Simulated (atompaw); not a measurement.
## Scattering properties, PAW (atompaw) potential for Ti (Z = 22)

atompaw 4.2.0.5 input, output lines left out:

```
Ti 22
GGA-PBESOL loggrid 1500 logderivrange -7 5 301
4 4 3 0 0 0
4 0 0
4 1 0
3 2 1
0 0 0
c
c
c
v
c
v
v
v
2
2.35 2.20 2.30 2.15
y
-1.6
n
n
y
-1.75
n
custom rrkj gramschmidtortho sinc
bessel
2.35
2.35
1.45
2.35
1.75
2.35
```

The phase is arctan(r·u′/u) with u = r·R(r), unwrapped; energies in Ry, scanned from -7 to 5 Ry. A pole is an energy at which the radial function vanishes at the test radius. The pseudo phase is shifted by a multiple of π to meet the all-electron one at the reference energy, and phase errors are pseudo minus all-electron; the curves can meet again beyond the range given. Levels narrower than the energy grid can be missing from the lists of poles.

**Question.** For each channel, where are the poles, and over which energies does the pseudopotential scatter like the atom?

**Answer.**

```tsv
channel	radius (bohr)	reference energy (Ry)	poles, all-electron	poles, pseudo	unbroken range about the reference energy with phases within 0.05 rad	phase error 1 Ry above the reference energy (rad)
s	2.36	-1.91	-6.85, 1.38	0.06, 1.74	-6.5 to 0.0	-0.001
p	2.36	-1.52	-5.09, 2.33	-5.09, 2.16	the whole range	-0.009
d	2.36	-2.56	-2.29, 3.61	-2.29	below -0.2	+0.000
```

Phases in the d channel:

```
E (Ry)  all-electron  pseudo
 -7.00         1.383   1.386
 -6.76         1.378   1.382
 -6.52         1.373   1.377
 -6.28         1.368   1.371
 -6.04         1.361   1.365
 -5.80         1.355   1.358
 -5.56         1.347   1.350
 -5.32         1.339   1.342
 -5.08         1.329   1.332
 -4.84         1.318   1.321
 -4.60         1.304   1.308
 -4.36         1.288   1.292
 -4.12         1.268   1.271
 -3.88         1.242   1.245
 -3.64         1.206   1.209
 -3.40         1.149   1.151
 -3.16         1.041   1.044
 -2.92         0.744   0.747
 -2.68        -0.551  -0.550
 -2.44        -1.415  -1.415
 -2.20        -1.623  -1.623
 -1.96        -1.720  -1.720
 -1.72        -1.784  -1.784
 -1.48        -1.839  -1.839
 -1.24        -1.894  -1.893
 -1.00        -1.955  -1.952
 -0.76        -2.031  -2.024
 -0.52        -2.132  -2.115
 -0.28        -2.278  -2.241
 -0.04        -2.505  -2.421
  0.20        -2.861  -2.686
  0.44        -3.332  -3.050
  0.68        -3.764  -3.453
  0.92        -4.058  -3.788
  1.16        -4.242  -4.022
  1.40        -4.362  -4.180
  1.64        -4.445  -4.289
  1.88        -4.506  -4.367
  2.12        -4.553  -4.426
  2.36        -4.590  -4.471
  2.60        -4.621  -4.507
  2.84        -4.647  -4.536
  3.08        -4.670  -4.561
  3.32        -4.690  -4.581
  3.56        -4.709  -4.599
  3.80        -4.726  -4.614
  4.04        -4.743  -4.628
  4.28        -4.759  -4.640
  4.52        -4.775  -4.650
  4.76        -4.792  -4.660
  5.00        -4.809  -4.669
```

The atompaw run behind this took 0.41 s on one thread (processor not recorded).
